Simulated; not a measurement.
Values are calculated unless marked as measured or tabulated.
Bk XXIX, 69 electrons, occupied as [Xe] 4f14 5d1.

Level of theory: Dirac Kohn-Sham, LB94 model potential, spin-unpolarised, spherical densities, finite nucleus; open shells fill j = l - 1/2 first; Fermi nuclear charge, rms radius 5.82 fm (estimated from 0.836 A^(1/3) + 0.57 fm) (a radial shooting solver on a logarithmic mesh with Libxc functionals).

Energy parts (hartree):
| part | energy |
|---|---|
| kinetic | 40378.5376 |
| electron-nucleus | -81536.5707 |
| Hartree | 9775.1809 |
(The LB94 potential has no energy functional, so no total or exchange-correlation energy is given.)

Orbitals (lengths in bohr, moments of r in powers of bohr; r(max) is where P^2 peaks):
orbital  occ.  eigenvalue (hartree)  <1/r>      <r>    r(max)
1s1/2       2             -4883.309  135.2  0.01259  0.007355
2s1/2       2             -955.1406  34.63  0.05193   0.04466
2p1/2       2             -925.6419  34.71  0.04166   0.03130
2p3/2       4             -740.6913  24.28  0.05260   0.04094
3s1/2       2             -266.4795  12.53   0.1355    0.1264
3p1/2       2             -252.6093  12.47   0.1267    0.1165
3p3/2       4             -209.3511  9.704   0.1462    0.1354
3d3/2       4             -187.1571  9.613   0.1256    0.1036
3d5/2       6             -178.6362  9.087   0.1313    0.1086
4s1/2       2             -90.17236  5.393   0.2923    0.2801
4p1/2       2             -83.74764  5.301   0.2891    0.2751
4p3/2       4             -72.07750  4.349   0.3262    0.3111
4d3/2       4             -61.77491  4.189   0.3197    0.2976
4d5/2       6             -59.64563  4.004   0.3303    0.3077
4f5/2       6             -46.12892  3.781   0.3118    0.2565
4f7/2       8             -45.53445  3.713   0.3167    0.2609
5s1/2       2             -40.20429  2.590   0.5707    0.5595
5p1/2       2             -37.45669  2.507   0.5822    0.5685
5p3/2       4             -33.92029  2.167   0.6416    0.6311
5d3/2       1             -29.64059  2.030   0.6694    0.6541
5d5/2       0             -29.01240  1.967   0.6853    0.6713

The highest occupied level is 5d3/2 at -806.56 eV. The density falls to 0.001 e/bohr^3 at r = 1.47 bohr. The electron density at the nucleus is 9.466e+06 e/bohr^3. Summed over all electrons, <r^2> = 7.920 bohr^2, which gives a Langevin (diamagnetic) susceptibility term of -6.27 x 10^-6 cm^3/mol. For comparison, the ionisation energy in NIST's Atomic Spectra Database is 800 eV (theoretical). In exact Kohn-Sham theory the highest level is minus the ionisation energy, but local and semilocal functionals leave it too shallow, through self-interaction and a potential that decays too fast; potentials with the right tail come closer.

Beside tabulated values, note that spin-unpolarised runs miss the spin-polarisation part of the exchange energy of open shells.

The calculation behind this took 0.2 s on one thread (processor not recorded).
